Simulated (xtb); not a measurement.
The xtb input:
```
$ xtb mol.xyz --gfn 2 --chrg 1 --gbsa methanol --json

# file mol.xyz
11

C     -1.20625571     0.30686346     0.01768822
C     -0.47037511     1.40125300     0.00954867
C      0.89466640     1.01448359    -0.01054969
C      1.25177523    -0.31844333    -0.01835571
C      0.30117292    -1.31869719    -0.00698579
C     -1.08274824    -1.00614870     0.01322593
H     -0.76997613     2.43505510     0.01592288
H      1.62193312     1.81476787    -0.01917587
H      2.30089124    -0.58533149    -0.03373968
H      0.55764352    -2.36923774    -0.01278488
H     -1.83990468    -1.77111870     0.02234774
```

What partial charges in atom order does GFN2-xTB with GBSA(methanol) run with xtb give?

C1 0.14, C2 0.01, C3 0.01, C4 -0.02, C5 0.01, C6 0.01, H7 0.19, H8 0.16, H9 0.15, H10 0.16, H11 0.19

Estimate the total energy that GFN2-xTB with GBSA(methanol) returns for this input.

-14.918747 Ha

What HOMO-LUMO gap does GFN2-xTB with GBSA(methanol) give?

2.35 eV
